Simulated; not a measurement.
Program: an electronic-structure code.

Input file:

```yaml
crystal:
  lattice:
    - [8.1, 0.0, 0.0]
    - [0.0, 8.1, 0.0]
    - [0.0, 0.0, 8.1]
  atoms:
    - { symbol: Al, position: [0.47833695, 0.00714615, 0.02896613] }
    - { symbol: Al, position: [0.75936212, 0.26766062, -0.00770592] }
    - { symbol: Al, position: [0.78726706, -0.00325618, 0.21033919] }
    - { symbol: Al, position: [0.0602956, -0.00609612, -0.00685359] }
    - { symbol: Al, position: [0.27793604, 0.2526357, -0.02651028] }
    - { symbol: Al, position: [0.51386301, 0.43550623, -0.0559555] }
    - { symbol: Al, position: [0.79998698, 0.74087396, 0.01757891] }
    - { symbol: Al, position: [0.25955093, 0.02738417, 0.2496828] }
    - { symbol: Al, position: [0.5360845, 0.26549017, 0.22860182] }
    - { symbol: Al, position: [0.75724205, 0.50981629, 0.26823205] }
    - { symbol: Al, position: [0.52007664, -0.01650468, 0.45111624] }
    - { symbol: Al, position: [0.75160168, 0.2149877, 0.4746984] }
    - { symbol: Al, position: [0.7626695, -0.04079712, 0.73935557] }
    - { symbol: Al, position: [0.02486057, 0.45961153, -0.01450694] }
    - { symbol: Al, position: [0.28926799, 0.71274277, -0.02753021] }
    - { symbol: Al, position: [0.01537818, 0.23540198, 0.22337026] }
    - { symbol: Al, position: [0.30724409, 0.45473977, 0.22699042] }
    - { symbol: Al, position: [0.50936744, 0.72751609, 0.24587688] }
    - { symbol: Al, position: [0.05331502, 0.01507965, 0.48040235] }
    - { symbol: Al, position: [0.29708199, 0.23296395, 0.52162824] }
    - { symbol: Al, position: [0.53042698, 0.43946061, 0.50398364] }
    - { symbol: Al, position: [0.83567882, 0.77697123, 0.46980038] }
    - { symbol: Al, position: [0.27731544, 0.033773, 0.74184275] }
    - { symbol: Al, position: [0.57979297, 0.23338801, 0.75859536] }
    - { symbol: Al, position: [0.79412925, 0.53009994, 0.72280135] }
    - { symbol: Al, position: [0.0558746, 0.69388256, 0.23494315] }
    - { symbol: Al, position: [0.00198914, 0.43123107, 0.4688539] }
    - { symbol: Al, position: [0.30260013, 0.78725562, 0.48605897] }
    - { symbol: Al, position: [-0.02257443, 0.26516593, 0.74495283] }
    - { symbol: Al, position: [0.26758035, 0.5185894, 0.75337326] }
    - { symbol: Al, position: [0.52537107, 0.72083454, 0.7180341] }
    - { symbol: Al, position: [0.0368738, 0.74772008, 0.74109333] }
    - { symbol: Co, position: [0.28610572, 0.51735163, 0.49658561], spin: 1.8 }
magnetization:
  spin_polarized: true
basis:
  ecutwfc: 420.0
kpoints:
  mp_grid: { grid: [2, 2, 2] }
hamiltonian:
  xc: pbe
  pseudopotentials: { kind: paw, paw: { folder: soft_1 } }
scf:
  occupations: { method: fermi_dirac, width: 0.15 }
  lower_state_search: "off"
  max_iter: 95
md:
  timestep: 3.0
  n_steps: 25
  ensemble: nvt_langevin
  temperature: 2100.0
  initial_velocities: maxwell_boltzmann
  seed: 636219
  friction: 0.005
  pressure: 1.0
```

Run as:

```bash
$ dft run input.yaml --threads 2 --pin off --max-ram 5120MiB --backend cpu --events-out ev --progress --plain --runs-dir out
```

Question: What does the program answer?

Answer: The input was rejected before any iteration.

```
Error: invalid value for `md.pressure`: only applies to ensemble: npt_langevin — drop it or switch ensemble
```

Cost: the PBE dynamics run behind this (33 atoms in its input) lasted 0.02 s of wall time on 2 threads of Arm Neoverse V2. The host was shared, so the time is rough. The program was a development build.
